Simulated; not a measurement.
Relaxation path of C2H9FSi2 (intended: SMILES FC[SiH2]C[SiH3]) (flat 2D drawing with 0.05 A of noise). Level of theory: PBE0/def2-TZVP, restricted as run.

SMILES: FC[SiH2]C[SiH3]
```xyz
14

F      4.3975    -0.0339     0.0743
C      2.6601     0.0205    -0.0237
Si     0.9032     0.0367    -0.1029
C     -0.9801     0.0016    -0.0588
Si    -2.6569    -0.0402    -0.0094
H      2.6050    -1.0743    -0.0118
H      2.5461     1.2116     0.0203
H      0.8332    -1.3824     0.0201
H      0.8295     1.4735     0.0354
H     -0.9783    -1.2001    -0.0389
H     -0.8163     1.0347     0.0554
H     -2.6165     1.4011     0.0046
H     -2.6079    -1.5094    -0.0532
H     -4.1187     0.0604     0.0886
```
Charge 0, spin multiplicity 1.

Energy above the end point at the optimiser's evaluations (trial steps that it rejected included):

(evaluation, kcal/mol): (1, 342.89); (2, 280.30); (4, 194.24); (5, 179.36); (7, 145.23); (8, 129.07); (9, 113.60); (11, 87.69); (12, 76.72); (13, 66.26); (15, 46.68); (16, 37.11); (18, 22.56); (19, 16.22); (20, 10.83); (22, 4.26); (23, 2.40); (24, 1.52); (26, 1.10); (27, 0.96); (29, 0.74); (30, 0.58); (31, 0.37); (33, 0.12); (34, 0.06); (35, 0.04); (37, 0.01); (38, 0.00); (40, 0.00); (41, 0.00)

Distances along the way (Å):

```
evaluation  F1–C2  C4–Si5  C2–Si3
----------  -----  ------  ------
1            1.74    1.68    1.76
9            1.37    1.93    2.02
17           1.38    1.88    1.90
25           1.41    1.88    1.90
33           1.40    1.88    1.90
41           1.39    1.87    1.90
```

Outcome: the intended bonds are there; minimum (C1).
